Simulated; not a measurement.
C₂H₁₀BN⁺, that is B(NHMe2)H3 with one electron fewer. The state is a doublet with charge 1. Geometry PBE0-D4/def2-SVP, that of the neutral singlet.

```tsv
atom	x (Å)	y (Å)	z (Å)
B1	0.0371	-1.1304	-1.0094
N2	-0.3664	-0.0088	0.1034
C3	-0.1950	1.3547	-0.4089
C4	0.3454	-0.2156	1.3690
H5	-1.3624	-0.1601	0.2725
H6	-0.7861	1.4674	-1.3255
H7	0.8637	1.4973	-0.6634
H8	-0.5013	2.1059	0.3364
H9	0.0397	0.5223	2.1276
H10	0.1456	-1.2325	1.7275
H11	1.4229	-0.1244	1.1780
H12	-0.6619	-0.8932	-1.9886
H13	-0.2160	-2.2143	-0.4949
H14	1.2348	-0.9683	-1.2237
```

At PBE-D4/def2-TZVP the gap within one spin of the charge 1 doublet nearly closes, so an electron or hole may be smeared out by delocalisation error.

Question: Estimate the α-spin orbital energies around the gap (eV) with PBE-D4/def2-TZVP, r2SCAN-D4/def2-TZVP, PBE0-D4/def2-TZVP.

Answer: 
```
orbital  PBE-D4/def2-TZVP  r2SCAN-D4/def2-TZVP  PBE0-D4/def2-TZVP
 HOMO−5            -15.37               -15.86             -17.00
 HOMO−4            -14.97               -15.39             -16.52
 HOMO−3            -14.92               -15.26             -16.40
 HOMO−2            -14.61               -14.94             -16.06
 HOMO−1            -14.03               -14.30             -15.42
   HOMO            -13.90               -14.27             -15.35
   LUMO             -5.30                -4.71              -4.40
 LUMO+1             -3.74                -3.03              -2.85
 LUMO+2             -3.56                -2.79              -2.71
 LUMO+3             -3.21                -2.56              -2.33
 LUMO+4             -3.05                -2.36              -2.21
 LUMO+5             -3.02                -2.21              -2.14
 β HOMO            -13.46               -13.76             -14.79
 β LUMO            -13.42               -13.25             -12.50
```

Wall-clock times with 14 atoms in the input: PBE-D4/def2-TZVP single point, 3.1 s; r2SCAN-D4/def2-TZVP single point, 6 s; PBE0-D4/def2-TZVP single point, 7 s. They ran on 4 threads of Arm Neoverse V1. Launch command: `dft run in.yaml --threads 4 --pin off --events-out ev --progress --plain --max-ram 3916MiB`. This isn't a like-for-like benchmark. The hosts were shared with other jobs. The program was a development build.
